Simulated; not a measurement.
Program: an electronic-structure code. Geometries: PBE0-D4/def2-TZVP. ΔE: electronic, gas phase. CBS: MP2 limit from def2 TZ/QZ plus the TZ coupled-cluster correction, frozen cores. Functionals use def2-TZVPP. B3LYP here is the variant with VWN-RPA as its local correlation; programs differ in this. For Ge, Se outer-core shells are correlated without core-valence functions, which leaves a few kJ/mol of doubt a bond. Scalar relativity is left out up to krypton. Each species was taken in one conformer, which may not be the lowest.

Reaction (redistribution): `Cl[SiH2][NH][GeH2][Cl]` + `CC(=N)[SeH]` → `N=C([SeH])[SiH2]Cl` + `C[NH][GeH2][Cl]`

```csv
level,ΔE (kJ/mol),difference from CCSD(T)/CBS
r2SCAN-D4,132.9,-0.6
PBE0-D4,128.3,-5.2
B3LYP-D4,128.6,-4.9
ωB97X-V,131.8,-1.7
ωB97M-V,132.9,-0.6
PBE,121.0,-12.5
r2SCAN,133.1,-0.4
PBE0,129.2,-4.3
B3LYP,130.3,-3.2
HF/def2-TZVPP,147.3,13.8
MP2/def2-TZVPP,138.9,5.4
SCS-MP2/def2-TZVPP,137.1,3.6
CCSD/def2-TZVPP,136.4,2.9
MP2/def2-QZVPP,138.9,5.4
MP2/CBS(def2),138.5,5.0
CCSD/CBS(def2),136.0,2.5
CCSD(T)/CBS,133.5,0
```

Largest T1 diagnostic among the species: 0.012.

In def2-TZVPP, CCSD(T) changes the Hartree–Fock value by −13.4 kJ/mol (the triples alone add −2.5 kJ/mol) and MP2 changes it by −8.3 kJ/mol. From PBE to PBE0 (25 % exact exchange), in def2-TZVPP and without D4, ΔE moves by +8.2 kJ/mol.

CCSD(T)/CBS has its own doubt, a few kJ/mol and more with outer-core shells, so smaller differences from it don't rank the levels.

Wall times of runs on species here (9 to 10 atoms): PBE0-D4/def2-TZVPP single point (4 runs), 2.2 to 6.5 s each on 2 to 4 threads, plus one NVIDIA H100 GPU for one of the runs; PBE0-D4/def2-TZVP vibrational analysis (2 runs), 84 s to 1.8 min each on 4 threads. They ran on various AMD EPYC, Arm Neoverse and Intel Xeon processors. The hosts and some GPUs were shared, and the program was a development build.
